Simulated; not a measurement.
`C[SiH](Cl)Cl` + `C/C(O)=C/CCl` → `C[SiH](Cl)CCl` + `C/C(O)=C/Cl`  (formal exchange of groups at the Si–Cl bond)

Gas-phase electronic energies from the program, PBE0-D4/def2-TZVP geometries. CBS: MP2 limit from def2 TZ/QZ plus the TZ coupled-cluster correction, frozen cores. Double bonds are as drawn, so ΔE can hold a change between cis and trans. DFT in def2-TZVPP. One conformer a species, not always the lowest.

`C[SiH](Cl)Cl`:

Cartesian coordinates in Å:
```
C -0.844 -0.478 0.353
Si 0.658 0.457 -0.177
Cl 0.354 1.267 -2.034
Cl 2.269 -0.805 -0.263
H -0.685 -0.915 1.342
H -1.706 0.191 0.398
H -1.061 -1.282 -0.353
H 1.015 1.565 0.734
```

`C/C(O)=C/CCl`:

Z-matrix (Å, degrees):
```
C
C 1 1.488
H 1 1.089 2 111.1
H 1 1.095 2 110.8 3 -120.5
H 1 1.096 2 110.5 3 120.2
O 2 1.360 1 115.7 3 179.8
C 2 1.334 1 124.2 3 -0.1
H 6 0.960 2 109.6 1 1.4
C 7 1.475 2 123.7 1 -179.5
H 7 1.082 2 118.1 1 -0.9
Cl 9 1.811 7 111.7 2 109.3
H 9 1.089 7 112.3 2 -133.3
H 9 1.087 7 111.9 2 -9.5
```

`C[SiH](Cl)CCl`:

Z-matrix (Å, degrees):
```
C
Si 1 1.853
H 1 1.092 2 110.0
H 1 1.092 2 110.5 3 -119.9
H 1 1.092 2 110.7 3 120.1
Cl 2 2.067 1 109.6 3 -177.7
C 2 1.877 1 112.0 3 -60.1
H 2 1.481 1 112.4 3 62.9
Cl 7 1.788 2 107.9 1 62.4
H 7 1.090 2 112.1 1 -179.0
H 7 1.090 2 112.3 1 -56.3
```

`C/C(O)=C/Cl`:

```xyz
10

C    -0.702   -1.090    0.343
C    -0.105    0.202   -0.079
O    -1.023    1.109   -0.460
C     1.208    0.435   -0.078
Cl    1.833    1.966   -0.582
H    -1.281   -1.520   -0.478
H    -1.386   -0.931    1.181
H     0.069   -1.798    0.643
H    -0.559    1.918   -0.718
H     1.945   -0.290    0.227
```

| level | ΔE (eV) |
| --- | --- |
| PBE-D4 | 1.17 |
| PBE0-D4 | 1.22 |
| PBE | 1.18 |
| PBE0 | 1.23 |
| SCS-MP2/def2-TZVPP | 1.28 |
| SCS-MP2/def2-QZVPP | 1.29 |
| HF/CBS(def2) | 1.39 |
| MP2/CBS(def2) | 1.30 |

Question: What does CCSD(T)/CBS give? (An estimate is asked.)

Answer: Computed: +1.26 eV. The listed levels differ from it by -0.09, -0.04, -0.08, -0.03, 0.02, 0.03, 0.13, 0.04 eV.

Largest T1 diagnostic among the species: 0.012.

In def2-TZVPP, CCSD(T) changes the Hartree–Fock value by −0.14 eV (the triples alone add −0.03 eV) and MP2 changes it by −0.10 eV. From PBE to PBE0 (25 % exact exchange), in def2-TZVPP and without D4, ΔE moves by +0.05 eV.

CCSD(T)/CBS has its own doubt, a few kJ/mol and more with outer-core shells, so smaller differences from it don't rank the levels.

Wall-clock times of runs on species here (8 to 13 atoms): PBE-D4/def2-TZVPP single point (4 runs), 1.6 to 15 s each on 2 to 4 threads, plus one NVIDIA H100 GPU for one of the runs; MP2/def2-QZVPP single point (4 runs), 8 to 19 s each on 2 to 4 threads, plus one NVIDIA H100 GPU for one of the runs; PBE0-D4/def2-TZVP relaxation (4 runs), 14 to 37 s each on 2 to 4 threads, plus one NVIDIA H100 GPU for one of the runs; PBE0-D4/def2-TZVP vibrational analysis (2 runs), 89 s to 1.9 min each on 2 to 4 threads. They ran on various AMD EPYC, Arm Neoverse and Intel Xeon processors (where recorded). Some hosts and some GPUs were shared with other jobs. The program was a development build.
